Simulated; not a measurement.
All-electron atom: Np VI in [Rn] 5f2. Method: scalar-relativistic Kohn-Sham, BLYP, spin-polarised, spherical densities, finite nucleus; open shells are filled with parallel spins first (spin-orbit coupling, left out, can overturn this in heavy ions); Fermi nuclear charge, rms radius 5.7436 fm; computed with a radial shooting solver on a logarithmic mesh with Libxc functionals.

X-ray form factor f0, the Fourier transform of the density (f0(0) = 88):

| sin(theta)/lambda (1/angstrom) | f0 (electrons) |
|---|---|
| 0.05 | 87.209 |
| 0.1 | 84.968 |
| 0.15 | 81.630 |
| 0.2 | 77.647 |
| 0.25 | 73.447 |
| 0.3 | 69.346 |
| 0.4 | 62.032 |
| 0.5 | 55.978 |
| 0.6 | 50.840 |
| 0.8 | 42.390 |
| 1 | 35.873 |
| 1.25 | 29.640 |
| 1.5 | 24.717 |
| 2 | 17.911 |

The calculation behind this took 0.36 s of wall time on one thread (processor not recorded).
